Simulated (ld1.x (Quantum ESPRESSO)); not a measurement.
# astatine (At): TM pseudisation with PBE, scalar-relativistic reference atom.

astatine (At), norm-conserving Troullier–Martins (Kleinman–Bylander form), made with ld1.x (Quantum ESPRESSO) 7.5 (PBE, scalar-relativistic). Core [Xe] 4f14 5d10, reference 6s1.75 6p5.25. Waves: 6s (bound): rc 1.85 bohr; 6p (bound): rc 2.05 bohr; 6d channel at -0.1 Ry: rc 1.85 bohr. Local part: the d channel. Core correction: none.

All-electron outer shells of the reference configuration (PBE, scalar-relativistic, ld1.x):

```
shell  level (eV)  outermost node (bohr)  outermost maximum (bohr)
   5p     -117.25                   0.46                      0.82
   5d      -40.02                   0.49                      0.97
   6s      -19.61                   0.93                      1.70
   6p       -6.83                   1.07                      2.16
```

(1) Estimate the cutoffs (Ry, on a coarse ladder) from which the occupation-weighted sum of valence levels, in a spherical-Bessel basis at the reference potential, stays within 10 and 1 mRy of its value at 400 Ry.

(2) What does a ghost test show?

(3) Tests: 6s2 6p5; 6s2 6p4; 6s2 6p3; 6s2 6p4.5; 6s1 6p5; 6s2 6p1; 6s2 6p2. Which has the largest error in its energy relative to the reference configuration, and how large is it?

Results:

(1) 35 Ry and 50 Ry.

(2) Ghost states, extra bound levels that the all-electron valence spectrum of the same l lacks: s at -702.0 eV, p at -358.3 eV. A true bound ghost makes a file unfit for plane-wave use.

(3) 6s2 6p1, with -141 meV (all-electron minus pseudo) on +90.74 eV.

The run behind this took 7.6 s of wall time on one thread (processor not recorded).
